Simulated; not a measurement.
Input:

Input:
```yaml
crystal:
  periodic: [false, false, false]
  atoms:
    - {symbol: Si, position_ang: [0.15048973, 0.05647721, 0.00054256]}
    - {symbol: O, position_ang: [-0.12839536, 1.58068075, -0.01961932]}
    - {symbol: O, position_ang: [1.40525273, -0.83930368, 0.02113934]}
    - {symbol: O, position_ang: [-1.29020102, -0.81922526, -0.00071148]}
    - {symbol: H, position_ang: [-2.00010701, -0.16789537, -0.01406420]}
basis:
  gaussian:
    orbitals: def2-TZVPD
hamiltonian:
  xc: {name: B97M-V}
total_charge: -1
output: {forces: true}
```

Question: Predict the final energy.

Answer: -515.91267 Eh (B97M-V/def2-TZVPD). The basis has 172 functions.
